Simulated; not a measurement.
Ts I, configuration [Rn] 5f14 6d10 7s2 7p5 (a chosen configuration; the ground configuration is not known). Calculated with a radial shooting solver on a logarithmic mesh with Libxc functionals: scalar-relativistic Kohn-Sham, LDA (Slater exchange, Perdew-Zunger correlation), spin-polarised, spherical densities, finite nucleus; open shells are filled with parallel spins first (spin-orbit coupling, left out, can overturn this in heavy ions); Fermi nuclear charge, rms radius 6.13 fm (estimated from 0.836 A^(1/3) + 0.57 fm).

Unscreened Slater integrals over Kohn-Sham orbitals (cm^-1). They are taken over the spin-up orbitals.

F0(7p,7p): 69879
F2(7p,7p): 37729
F0(7p,7s): 81415
G1(7p,7s): 38087
F0(7p,6d): 86017
F2(7p,6d): 28903
G1(7p,6d): 11404
G3(7p,6d): 9468.1
F0(7s,7s): 105630
F0(7s,6d): 119230
G2(7s,6d): 39292
F0(6d,6d): 146420
F2(6d,6d): 78882
F4(6d,6d): 53600

Derived for the open shells (J is the average intra-shell exchange parameter used in DFT+U). 7p: J = F2/5 = 7546 cm^-1.

The run behind this took 0.38 s (wall time) on one thread (processor not recorded).
